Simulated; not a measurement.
Reaction (ligand exchange at a B–C bond): `BC[SiH2]CF` + `OC(F)Cl` → `BOC(F)Cl` + `C[SiH2]CF`

Program: an electronic-structure code. Geometries: PBE0-D4/def2-TZVP. ΔE: electronic, gas phase. CCSD(T)/CBS is the MP2 limit (def2-TZVPP, def2-QZVPP) plus CCSD(T) − MP2 in def2-TZVPP, frozen cores. DFT in def2-TZVPP. B3LYP here is the variant with VWN-RPA as its local correlation; programs differ in this. One conformer a species, not always the lowest.

| species | B3LYP energy (Eh) |
| --- | --- |
| `BC[SiH2]CF` | -495.31566 |
| `OC(F)Cl` | -674.70104 |
| `BOC(F)Cl` | -700.18647 |
| `C[SiH2]CF` | -469.87219 |

(1) Work out ΔE.

(2) What do rigid-rotor, harmonic-oscillator terms from PBE0-D4/def2-TZVP frequencies (298.15 K, 1 bar) make of the CCSD(T)/CBS value? (Best estimate.)

Largest T1 diagnostic among the species: 0.013.

## Answers

(1) ΔE = (-700.18647) + (-469.87219) − (-495.31566) − (-674.70104) = -0.04196 Eh = -26.3 kcal/mol. CCSD(T)/CBS gives -25.3 kcal/mol.

(2) Computed: ΔZPE = +0.3 kcal/mol, ΔH = -25.2 kcal/mol, ΔS = -5 J/(mol·K), ΔG = -24.8 kcal/mol. Modes under 50 cm⁻¹ make the entropy rough.

At CCSD(T), def2-SVP lies −3.0 kcal/mol from the extrapolated value and def2-TZVPP −0.5 kcal/mol. In def2-TZVPP, CCSD(T) changes the Hartree–Fock value by +2.0 kcal/mol (the triples alone add +0.2 kcal/mol) and MP2 changes it by +2.3 kcal/mol. Leaving LDA and LC-ωPBE aside and taking each functional with its dispersion term where it has one, the values, not all of them listed here, spread over 3.8 kcal/mol, from CAM-B3LYP-D4 to revPBE-D4.

Wall times of runs on species here (6 to 13 atoms): revPBE-D4/def2-TZVPP single point (4 runs), 1.2 to 2.9 s each; PBE0-D4/def2-TZVPP single point (4 runs), 1.7 to 4 s each; MP2/def2-QZVPP single point (4 runs), 8.5 to 37 s each; CCSD(T)/def2-TZVPP single point (4 runs), 29 s to 8.8 min each. They ran on 2 to 4 threads of Arm Neoverse V1 or Arm Neoverse V2. The hosts were shared with other jobs. The program was a development build.
